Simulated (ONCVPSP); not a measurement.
Pseudopotential generation for cobalt (Co): ONCV, LDA (Perdew-Zunger), scalar-relativistic.

Input for ONCVPSP 4.0.1:

```
# ATOM AND REFERENCE CONFIGURATION
# atsym  z   nc   nv     iexc    psfile
  Co 27.00    3    5        3      upf
#
#   n    l    f
    1    0    2.00
    2    0    2.00
    2    1    6.00
    3    0    2.00
    3    1    6.00
    3    2    7.00
    4    0    1.75
    4    1    0.25
#
# PSEUDOPOTENTIAL AND OPTIMIZATION
# lmax
    2
#
#   l,   rc,      ep,       ncon, nbas, qcut
    0    1.25    0.00    4    7   12.00
    1    1.20    0.00    4    8   10.90
    2    0.90    0.00    4    9   20.10
#
# LOCAL POTENTIAL
# lloc, lpopt,  rc(5),   dvloc0
    4    2    0.85    1.00
#
# VANDERBILT-KLEINMAN-BYLANDER PROJECTORs
# l, nproj, debl
    0    2    2.20
    1    2    2.00
    2    2    3.20
#
# MODEL CORE CHARGE
# icmod, fcfact, rcfact
    1    0.40    0.00
#
# LOG DERIVATIVE ANALYSIS
# epsh1, epsh2, depsh
   -5.00    5.00    0.04
#
# OUTPUT GRID
# rlmax, drl
    6.00    0.01
#
# TEST CONFIGURATIONS
# ncnf
    4
# nvcnf
#   n    l    f
    5
    3    0    2.00
    3    1    6.00
    3    2    7.00
    4    0    2.00
    4    1    0.00
#
    5
    3    0    2.00
    3    1    6.00
    3    2    7.00
    4    0    1.00
    4    1    0.00
#
    5
    3    0    2.00
    3    1    6.00
    3    2    7.00
    4    0    0.00
    4    1    0.00
#
    5
    3    0    2.00
    3    1    6.00
    3    2    7.00
    4    0    0.00
    4    1    1.00
#
```

Command:

```bash
oncvpsp.x < Co.dat > Co.out
```

The program printed (shortened: citation, most of the input echo, consistency checks and plot data are left out):

```
ONCVPSP  (Optimized Norm-Conservinng Vanderbilt PSeudopotential)
scalar-relativistic version 4.0.1

#   n    l    f        energy (Ha)
    1    0    2.00    -2.7845859E+02
    2    0    2.00    -3.2984858E+01
    2    1    6.00    -2.8294267E+01
    3    0    2.00    -3.7617068E+00
    3    1    6.00    -2.4256285E+00
    3    2    7.00    -3.2846139E-01
    4    0    1.75    -2.2046234E-01
    4    1    0.25    -6.0489813E-02

Reference configufation results
  iterations    34
  all-electron total energy (Ha)   -1.39073412D+03

Begin loop to  construct optimized pseudo wave functions
and semi-local pseudopoentials for all angular momenta

Calculating optimized projector #   1

 for l=   0

    Fraction of norm inside rc  0.932516
    Optimizing pswf for qcut=  11.99 a_B^-1,  ecut=  71.85 Ha
    Residual kinetic energy error=  1.09D-07 Ha

    Energy error per electron        Cutoff
         Ha          eV             Ha
         0.01000     0.27211       31.91
         0.00100     0.02721       42.59
         0.00010     0.00272       51.31
         0.00001     0.00027       58.43

Calculating optimized projector #   2

 for l=   0

    Fraction of norm inside rc  0.037432
    Optimizing pswf for qcut=  11.99 a_B^-1,  ecut=  71.85 Ha
    Residual kinetic energy error=  2.31D-08 Ha

    Energy error per electron        Cutoff
         Ha          eV             Ha
         0.01000     0.27211       19.32
         0.00100     0.02721       35.50
         0.00010     0.00272       46.59
         0.00001     0.00027       55.53

Calculating optimized projector #   1

 for l=   1

    Fraction of norm inside rc  0.877108
    Optimizing pswf for qcut=  10.90 a_B^-1,  ecut=  59.39 Ha
    Residual kinetic energy error=  3.04D-07 Ha

    Energy error per electron        Cutoff
         Ha          eV             Ha
         0.01000     0.27211       29.86
         0.00100     0.02721       38.36
         0.00010     0.00272       45.63
         0.00001     0.00027       51.76

Calculating optimized projector #   2

 for l=   1

    Fraction of norm inside rc  0.014228
    Optimizing pswf for qcut=  10.90 a_B^-1,  ecut=  59.39 Ha
    Residual kinetic energy error=  1.54D-08 Ha

    Energy error per electron        Cutoff
         Ha          eV             Ha
         0.01000     0.27211       16.81
         0.00100     0.02721       26.58
         0.00010     0.00272       35.49
         0.00001     0.00027       43.07

   Wellstate for l =  2  n =  5
     eigenvalue =   2.8715
     asymptotic potential =   3.3715
     half-point radius =  2.8474

Calculating optimized projector #   1

 for l=   2

    Fraction of norm inside rc  0.488349
    Optimizing pswf for qcut=  20.10 a_B^-1,  ecut= 202.02 Ha
    Residual kinetic energy error=  2.42D-07 Ha

    Energy error per electron        Cutoff
         Ha          eV             Ha
         0.01000     0.27211      103.68
         0.00100     0.02721      129.15
         0.00010     0.00272      149.89
         0.00001     0.00027      167.10

Calculating optimized projector #   2

 for l=   2

    Fraction of norm inside rc  0.060594
    Optimizing pswf for qcut=  20.10 a_B^-1,  ecut= 202.02 Ha
    Residual kinetic energy error=  1.56D-08 Ha

    Energy error per electron        Cutoff
         Ha          eV             Ha
         0.01000     0.27211       92.62
         0.00100     0.02721      121.88
         0.00010     0.00272      145.93
         0.00001     0.00027      165.34

Construct Vanderbilt / Kleinmman-Bylander projectors

B matrix Hermiticity error, ll=   0
   1   2    3.6537E-04

  Orthonormal projector coefficients  1.1828E+01  1.3365E+00

B matrix Hermiticity error, ll=   1
   1   2    1.4459E-04

  Orthonormal projector coefficients -1.6597E+00  6.3526E-01

B matrix Hermiticity error, ll=   2
   1   2   -3.5550E-04

  Orthonormal projector coefficients -2.6999E+01 -6.0022E+00

Model core correction analysis
  based on d2Exc/dn_idn_j

d2excae - all-electron derivatives

   -4.050395D-02   -3.764896D-02   -2.729575D-02   -1.537077D-03
   -6.496454D-04
   -3.764910D-02   -3.577081D-02   -2.607984D-02   -1.433526D-03
   -6.111496D-04
   -2.729611D-02   -2.608008D-02   -2.103313D-02   -1.092460D-03
   -4.397265D-04
   -1.537113D-03   -1.433554D-03   -1.092473D-03   -8.579658D-05
   -3.136947D-05
   -6.496617D-04   -6.111618D-04   -4.397312D-04   -3.136948D-05
   -1.355258D-05

d2excps - pseudofunction derivatives with no core correction

   -4.402519D-02   -4.072261D-02   -3.151474D-02   -1.828491D-03
   -7.636870D-04
   -4.072278D-02   -3.868163D-02   -2.997997D-02   -1.629649D-03
   -6.973755D-04
   -3.151513D-02   -2.998023D-02   -2.376628D-02   -1.337663D-03
   -5.465872D-04
   -1.828560D-03   -1.629684D-03   -1.337683D-03   -1.066928D-04
   -3.834223D-05
   -7.637094D-04   -6.973913D-04   -5.465948D-04   -3.834224D-05
   -1.613992D-05

rms 2nd derivative error    2.132515E-03

Polynomial model core charge

d2excps - pseudofunction derivatives with core correction

   -3.853080D-02   -3.704292D-02   -2.834932D-02   -1.464823D-03
   -6.513868D-04
   -3.704295D-02   -3.589287D-02   -2.752152D-02   -1.390070D-03
   -6.137327D-04
   -2.834959D-02   -2.752176D-02   -2.156625D-02   -1.130841D-03
   -4.725533D-04
   -1.464850D-03   -1.390095D-03   -1.130854D-03   -8.242678D-05
   -3.095853D-05
   -6.514003D-04   -6.137447D-04   -4.725584D-04   -3.095853D-05
   -1.360498D-05

rms 2nd derivative error    6.730012E-04

Pseudoatom total energy -146.030924

Diagnostic tests using Vanderbilt-Kleinman-Bylander pseudopotentials
  1 or more projectors used as specified by nproj input data

   l    rcore       rmatch      e in        delta e   norm test  slope test

   0   1.2509859   1.2889685  -3.7617068   0.0000093   1.0001854   1.0001770
   0   1.2509859   1.2889685  -0.2204623   0.0000069   1.0000572   1.0000438

   1   1.2068812   1.2435247  -2.4256285   0.0000063   1.0001721   1.0001915
   1   1.2068812   1.2435247  -0.0604898   0.0000039   1.0000972   1.0000752

   2   0.9002507   0.9275842  -0.3284614   0.0000144   1.0001273   1.0001150
   2   0.9002507   0.9275842   2.8715386  -0.0000183   1.0004232   1.0004232

 Testing for bound ghosts
   n   l    E NL Schr. Eq   E Basis Diag.   E Cutoff

   1   0       -3.761697       -3.761691    121.32
   2   0       -0.220455       -0.050101    121.32

   2   1       -2.425622       -2.425567    208.36
   3   1       -0.060486        0.306951    208.36

   3   2       -0.328447       -0.285436    546.02

 Testing for highly-localized positive-energy ghosts
       l    <radius>/rc     E Basis Diag.   E Cutoff

Test configuration 0

   n   l     f        eae           eps        diff
   1   0  2.0000 -278.45859456
   2   0  2.0000  -32.98485777
   2   1  6.0000  -28.29426650
   3   0  2.0000   -3.76170682   -3.76169748    9.35D-06
   3   1  6.0000   -2.42562847   -2.42562218    6.29D-06
   3   2  7.0000   -0.32846139   -0.32844699    1.44D-05
   4   0  1.7500   -0.22046234   -0.22045541    6.92D-06
   4   1  0.2500   -0.06048981   -0.06048590    3.91D-06

    Total energies and differences
      AE_ref= -1.39073412D+03  AE_tst= -1.39073412D+03  dif=  0.00D+00
      PS_ref= -1.46030924D+02  PS_tst= -1.46030924D+02  dif= -1.71D-12
      PSP excitation error=  1.71D-12

Test configuration 1

   n   l     f        eae           eps        diff
   1   0  2.0000 -278.44047602
   2   0  2.0000  -32.96763507
   2   1  6.0000  -28.27699050
   3   0  2.0000   -3.74364776   -3.74366510   -1.73D-05
   3   1  6.0000   -2.40753362   -2.40754494   -1.13D-05
   3   2  7.0000   -0.31085962   -0.31083278    2.68D-05
   4   0  2.0000   -0.20874681   -0.20874264    4.16D-06

    Total energies and differences
      AE_ref= -1.39073412D+03  AE_tst= -1.39077379D+03  dif= -3.97D-02
      PS_ref= -1.46030924D+02  PS_tst= -1.46070605D+02  dif= -3.97D-02
      PSP excitation error=  3.24D-06

Test configuration 2

   n   l     f        eae           eps        diff
   1   0  2.0000 -278.76958175
   2   0  2.0000  -33.28968546
   2   1  6.0000  -28.59965409
   3   0  2.0000   -4.07073877   -4.07051341    2.25D-04
   3   1  6.0000   -2.73499410   -2.73483472    1.59D-04
   3   2  7.0000   -0.63522132   -0.63526681   -4.55D-05
   4   0  1.0000   -0.48068046   -0.48064393    3.65D-05

    Total energies and differences
      AE_ref= -1.39073412D+03  AE_tst= -1.39043218D+03  dif=  3.02D-01
      PS_ref= -1.46030924D+02  PS_tst= -1.45728980D+02  dif=  3.02D-01
      PSP excitation error= -1.28D-05

Test configuration 3

psatom: WARNING lschvkbb convergence error n,l,iter=   3   1   5
ea(ii),et,emin,emax -7.153265E-02 -7.868591E-02 -7.868591E-02 -7.868591E-02
run_config: WARNING for fully non-local PS atom, stg. 1
 WARNING no output for configuration 4

Test configuration 4

   n   l     f        eae           eps        diff
   1   0  2.0000 -278.82652826
   2   0  2.0000  -33.34360387
   2   1  6.0000  -28.65364765
   3   0  2.0000   -4.12776221   -4.12748583    2.76D-04
   3   1  6.0000   -2.79197484   -2.79178203    1.93D-04
   3   2  7.0000   -0.68979165   -0.68989813   -1.06D-04
   4   1  1.0000   -0.31228151   -0.31225187    2.96D-05

    Total energies and differences
      AE_ref= -1.39073412D+03  AE_tst= -1.39023181D+03  dif=  5.02D-01
      PS_ref= -1.46030924D+02  PS_tst= -1.45528618D+02  dif=  5.02D-01
      PSP excitation error= -4.94D-06
```

The run took about 3 s on one core of a shared server CPU.
